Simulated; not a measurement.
Correlation energies of C2H3IO, SMILES `IC1CO1` by basis set

```json
{"atom": "I1", "x (Å)": "2.126", "y (Å)": "0.959", "z (Å)": "0.656"}
{"atom": "C2", "x (Å)": "0.520", "y (Å)": "0.031", "z (Å)": "-0.382"}
{"atom": "C3", "x (Å)": "-0.740", "y (Å)": "-0.231", "z (Å)": "0.291"}
{"atom": "O4", "x (Å)": "-0.587", "y (Å)": "0.804", "z (Å)": "-0.683"}
{"atom": "H5", "x (Å)": "0.905", "y (Å)": "-0.605", "z (Å)": "-1.172"}
{"atom": "H6", "x (Å)": "-0.869", "y (Å)": "0.113", "z (Å)": "1.312"}
{"atom": "H7", "x (Å)": "-1.355", "y (Å)": "-1.071", "z (Å)": "-0.022"}
```

Charge 0, multiplicity 1. Correlated methods include outer-core shells of I, which these sets cover unevenly. I takes the def2 core potential. The structure was optimised at the PBE0-D4/def2-TZVP level. Frozen core, restricted reference.

| basis | HF (Eh) | MP2 corr. |
| --- | --- | --- |
| def2-SVP | -448.81264 | -0.57593 |
| def2-TZVPP | -449.00587 | -1.06419 |
| def2-QZVPP | -449.01418 | -1.27448 |

Estimate the CCSD correlation energy and the (T) correction in each basis where they were run (hartree).


| basis | CCSD corr. | (T) |
| --- | --- | --- |
| def2-SVP | -0.60284 | -0.01898 |
| def2-TZVPP | -1.04666 | -0.03637 |

Wall-clock times of runs on this molecule (7 atoms): PBE0-D4/def2-SVP single point, 1.6 s; PBE0-D4/def2-TZVPP single point, 3.4 s; PBE0-D4/def2-QZVPP single point, 7.5 s; MP2/def2-QZVPP single point, 19 s; PBE0-D4/def2-TZVP relaxation, 31 s; PBE0-D4/def2-TZVP vibrational analysis, 2 min. They ran on 2 threads of Arm Neoverse V1. The hosts were shared with other jobs. The program was a development build.
